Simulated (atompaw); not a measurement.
Ga (Z = 31): PAW (atompaw) pseudisation with PBE, scalar-relativistic reference atom.

* Element: Ga (Z = 31)
* Generator: atompaw 4.2.0.5
* Type: PAW
* Functional: PBE
* Relativity: scalar-relativistic
* Frozen core: [Ne]
* Valence charge: 21
* Reference configuration: 3s2 3p6 3d10 4s1.5 4p1.5
* Partial waves: 3s (bound): rc 0.85 bohr; 4s (bound): rc 1.50 bohr; 3p (bound): rc 0.70 bohr; 4p (bound): rc 1.50 bohr; 3d (bound): rc 1.50 bohr; 3d channel at 1.4 Ry: rc 1.50 bohr
* Local potential: bessel scheme, radius 1.15 bohr
* Core correction: smooth core density matched at 0.95 bohr
* Augmentation charge: sinc compensation charge, radius 1.40 bohr; PAW radius 1.50 bohr; waves and projectors: custom rrkj gramschmidtortho

All-electron outer shells of the reference configuration (PBE, scalar-relativistic, ld1.x):

```csv
shell,level (eV),outermost node (bohr),outermost maximum (bohr)
2s,-1263.28,0.07,0.18
2p,-1099.80,–,0.15
3s,-149.12,0.27,0.56
3p,-99.85,0.24,0.56
3d,-20.12,–,0.53
4s,-9.52,0.81,1.87
4p,-2.98,0.87,2.50
```

Task: Estimate the cutoffs (Ry, on a coarse ladder) from which the occupation-weighted sum of valence levels, in a spherical-Bessel basis at the reference potential, stays within 10 and 1 mRy of its value at 400 Ry.

Result: 160 Ry and 300 Ry.

Task: What does a ghost test show?

Result: No extra level below or beside the all-electron valence levels (s, p, d, f tested).

Task: Is the overlap operator S = 1 + Σ q|β⟩⟨β| positive definite (Bessel basis up to 400 Ry)?

Result: Yes: its lowest eigenvalue is 0.12 (d channel).

Task: Which valence shell sets the plane-wave cutoff?

Result: 3p: its level needs 180 Ry to come within 1 mRy, against 90 Ry for 3s.

The atompaw run behind this took 5.4 s of wall time on one thread (processor not recorded).
